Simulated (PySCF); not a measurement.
Species: Mo(NH3)(CO)5, C5H3MoNO5 (singlet state).
Bonds: Mo1–N2, Mo1–C6, Mo1–C8, Mo1–C10, Mo1–C12, Mo1–C14, C6–O7, C8–O9, C10–O11, C12–O13, C14–O15. Hydrogens: H3, H4, H5 on N2.

Method used: PBE0-D3(BJ)/def2-SVP geometry optimisation, gas phase, def2 core potentials past Kr (PySCF 2.14.0).

Problem. What internal coordinates does the optimisation give?

Solution. 
```csv
bond,length (pm)
Mo1–N2,232.6
Mo1–C6,197.5
Mo1–C8 and 3 like bonds,204.2
"N2–H3, N2–H4, N2–H5",101.9
C6–O7,115.1
C8–O9 and 3 like bonds,114.6
```

Bonds in one row agree within 1 pm and their mean is given. A selection of angles:
```csv
angle,degrees
N2–Mo1–C6,179.6
N2–Mo1–C8,91.3
C6–Mo1–C8,88.8
C8–Mo1–C10,177.8
C8–Mo1–C12,89.9
Mo1–C6–O7,179.9
Mo1–C8–O9,177.7
H3–N2–Mo1,111.8
H4–N2–Mo1,112.6
H5–N2–Mo1,112.2
```

The C–Mo distances run from 1.975 Å (Mo1–C6) to 2.042 Å (Mo1–C14), a spread of 0.067 Å. Mo1 (molybdenum bonded to 5 C and N) is octahedral (the three widest angles are 179.6°, 177.8° and 177.6°, the others run from 88.8° to 91.6°). N2 (nitrogen bonded to Mo and 3 H) is tetrahedral (angles from 106.6° to 112.6°).

Point group: near Cs, missed by 0.19 Å at most; the miss may be what the optimiser left on a soft mode. No frequency check.

Run time: the PBE0-D3(BJ)/def2-SVP geometry optimisation behind this (15 atoms in its input) took 8 min of wall time on one thread of AMD EPYC, with a peak memory of 1.2 GiB. The host was shared, so the time is rough.
